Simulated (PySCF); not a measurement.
Isomers of C3H6Si. Gas-phase values, no solvent. One relaxed conformer stands for each flexible species; it need not be the lowest. Strings in code marks are SMILES.

These are PBE-D3(BJ)/def2-TZVP (PySCF 2.14.0) values and carry that method's errors. All candidates: neutral, multiplicity 1. Excitations are Tamm–Dancoff values on a coarser integration grid. The basis has no diffuse functions, so Rydberg states are missing or too high.

```json
{
 "dipole_moment": "1.40 D",
 "S1 excitation (TDA)": "5.38 eV",
 "HOMO–LUMO gap": "4.49 eV"
}
```

Which member has these values?
(A) `C1=[SiH]CC1`
(B) `[SiH3]C1C=C1`
(C) `C1=C[SiH2]C1`
(D) `CC#C[SiH3]`

B, `[SiH3]C1C=C1`. The others give `C1=[SiH]CC1`: 0.81 D, 4.64 eV, 3.32 eV; `CC#C[SiH3]`: 1.70 D, 5.74 eV, 5.74 eV; `C1=C[SiH2]C1`: 0.67 D, 5.80 eV, 5.32 eV
